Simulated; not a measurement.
The thorium ion Th36+, configuration [Kr] 4d10 4f8.

All-electron calculation, scalar-relativistic Kohn-Sham, exchange-only LDA, spin-polarised, spherical densities, point nucleus; open shells are filled with parallel spins first (spin-orbit coupling, left out, can overturn this in heavy ions). Program: a radial shooting solver on a logarithmic mesh with Libxc functionals.

Energy parts (eV):
| part | energy |
|---|---|
| total | -700139.93 |
| kinetic | 819875.39 |
| electron-nucleus | -1697159.13 |
| Hartree | 187528.90 |
| exchange | -10385.09 |

Orbitals (lengths in bohr, moments of r in powers of bohr; <r^-3> diverges for s and p1/2; r(max) is where P^2 peaks; r(90%) holds 90 % of the orbital's charge):
| orbital | occ. | eigenvalue (eV) | r(90%) | <r^-3> | <1/r> | r(max) |
|---|---|---|---|---|---|---|
| 1s down | 1 | -111282.8 | 0.0260 | - | 118.2 | 0.008444 |
| 1s up | 1 | -111282.8 | 0.0260 | - | 118.2 | 0.008444 |
| 2s up | 1 | -21688.09 | 0.0924 | - | 27.84 | 0.04994 |
| 2s down | 1 | -21687.56 | 0.0924 | - | 27.84 | 0.04994 |
| 2p up | 3 | -18359.34 | 0.0897 | 43310 | 23.48 | 0.04243 |
| 2p down | 3 | -18358.88 | 0.0897 | 43310 | 23.49 | 0.04243 |
| 3s up | 1 | -6387.067 | 0.224 | - | 10.30 | 0.1411 |
| 3s down | 1 | -6378.266 | 0.223 | - | 10.31 | 0.1410 |
| 3p up | 3 | -5456.642 | 0.233 | 10480 | 9.071 | 0.1433 |
| 3p down | 3 | -5447.471 | 0.233 | 10500 | 9.081 | 0.1432 |
| 3d up | 5 | -4627.537 | 0.219 | 1187 | 8.439 | 0.1169 |
| 3d down | 5 | -4620.285 | 0.219 | 1191 | 8.448 | 0.1168 |
| 4s up | 1 | -2476.837 | 0.458 | - | 4.643 | 0.3098 |
| 4s down | 1 | -2464.316 | 0.459 | - | 4.635 | 0.3100 |
| 4p up | 3 | -2159.096 | 0.491 | 2999 | 4.149 | 0.3281 |
| 4p down | 3 | -2147.348 | 0.491 | 2983 | 4.140 | 0.3283 |
| 4d up | 5 | -1838.459 | 0.509 | 321.0 | 3.811 | 0.3274 |
| 4d down | 5 | -1826.868 | 0.510 | 318.8 | 3.801 | 0.3277 |
| 4f up | 7 | -1510.759 | 0.498 | 75.88 | 3.533 | 0.2771 |
| 4f down | 1 | -1497.586 | 0.500 | 75.56 | 3.525 | 0.2777 |
| 5s up | 0 | -1275.722 | 0.823 | - | 2.446 | 0.5939 |
| 5s down | 0 | -1269.591 | 0.825 | - | 2.437 | 0.5952 |
| 5p up | 0 | -1148.080 | 0.880 | 1102 | 2.235 | 0.6355 |
| 5p down | 0 | -1142.564 | 0.883 | 1093 | 2.227 | 0.6372 |

The highest occupied level is 4f down at -1497.6 eV. Spin moment in Bohr magnetons: 6. The density falls to 0.001 e/bohr^3 at r = 1.05 bohr. Summed over all electrons, <r^2> = 3.897 bohr^2, which gives a Langevin (diamagnetic) susceptibility term of -3.09 x 10^-6 cm^3/mol.

Timing: the calculation behind this took 0.24 s (wall time) on one thread (processor not recorded).
